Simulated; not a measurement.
Reactions of `BC1(O)CC1`.

Gas-phase electronic energies from the program, PBE0-D4/def2-TZVP geometries. CCSD(T)/CBS is the MP2 limit (def2-TZVPP, def2-QZVPP) plus CCSD(T) − MP2 in def2-TZVPP, frozen cores. This one scheme is used for every species. def2 core potentials past Kr. For Ge, Se, Te outer-core shells are correlated without core-valence functions, which leaves a few kJ/mol of doubt a bond. Scalar relativity is left out up to krypton. One conformer a species, not always the lowest.

(1) Order these by ΔE at CCSD(T)/CBS, lowest first. (Estimate.)
A. `BC1(O)CC1` + `N=CF` → `BN=CF` + `OC1CC1`
B. `BC1(O)CC1` + `[SiH3]S` → `BS[SiH3]` + `OC1CC1`
C. `BC1(O)CC1` + `[AlH3]` → `B[C]1([AlH2])CC1` + H₂O
D. `BC1(O)CC1` + `N[SiH2][TeH]` → `B[Te][SiH2]N` + `OC1CC1`
E. `BC1(O)CC1` + H₂Se → `OC1([SeH])CC1` + BH₃
F. `BC1(O)CC1` + `[NH2][GeH3]` → `B[NH][GeH3]` + `OC1CC1`

Largest T1 diagnostic: 0.015, for `BN=CF`.

Answers

(1) F (-118.9 kJ/mol), C (-92.2 kJ/mol), A (-80.1 kJ/mol), B (-64.2 kJ/mol), D (-45.7 kJ/mol), E (+66.7 kJ/mol).

Wall times of runs on species here: PBE0-D4/def2-TZVP vibrational analysis (13 runs), 0.8 s to 2.3 min each. They ran on 2 to 4 threads of various AMD EPYC, Arm Neoverse and Intel Xeon processors (where recorded). Some shared hosts; development build.
